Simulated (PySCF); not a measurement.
# GeH4

The system: GeH4, a small molecule; neutral, singlet. The structure was relaxed in the gas phase by PBE0-D3(BJ)/def2-SVP. No frequency run checks that it is a minimum.

SMILES: [GeH4]

| atom | x (Å) | y (Å) | z (Å) |
| --- | --- | --- | --- |
| Ge1 | 0.062 | 0.010 | 0.017 |
| H2 | -0.812 | -0.786 | -0.965 |
| H3 | 0.256 | 1.440 | -0.514 |
| H4 | 1.431 | -0.675 | 0.155 |
| H5 | -0.626 | 0.062 | 1.390 |

Shieldings: GIAO PBE0/pcSseg-2. Shifts are against computed references at the same level: H TMS (σ 31.24 ppm).

Problem. Give the isotropic shieldings and shifts of the distinct atoms.

Solution. 
```json
{"atoms": "Ge1", "bonded to": "4 H", "σ (ppm)": "1662.0", "δ (ppm)": "-"}
{"atoms": "H2 H3 H4 H5", "bonded to": "1 Ge", "σ (ppm)": "27.66", "δ (ppm)": "3.58"}
```

Values are those of this one static structure; atoms that internal rotation interchanges would show their mean in an NMR spectrum.

Problem. By CAM-B3LYP/def2-SVPD (TDDFT singlets, Tamm-Dancoff triplets, ionisation by delta-SCF), where does absorption start, and what does vertical ionisation take?

Solution. The lowest singlet lies at 8.78 eV (f 0.164), the strongest of the first 6 at 8.78 eV (f 0.164), the lowest triplet at 8.01 eV; vertical ionisation takes 12.37 eV.

Shieldings and excitations lack spin-orbit coupling, which matters at and next to atoms heavier than Zn.

The 2 runs behind this took 16 s in all, one thread each of Arm Neoverse V1 on a shared host, launched as `OMP_NUM_THREADS=1 python cluster_run.py task.json out`.
